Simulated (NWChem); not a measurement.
```tsv
	SMILES	formula	geometry optimised at
A	[F][Cd][I]	CdIF	PBE0/def2-SVP
B	[CdH][I]	CdHI	PBE0/def2-SVP
C	[Br][Cd][I]	CdIBr	PBE0/def2-SVP
D	[Te](O)F	HTeOF	PBE0/def2-SVP
```

Q: Rank by static isotropic polarisability, lowest first, as NWChem gives it at CAM-B3LYP/def2-SVPD; def2 core potentials past Kr. Flexible species stand in one conformer each, which need not be the lowest.

A: D (43.8 bohr³), A (62.8 bohr³), B (68.6 bohr³), C (90.2 bohr³)
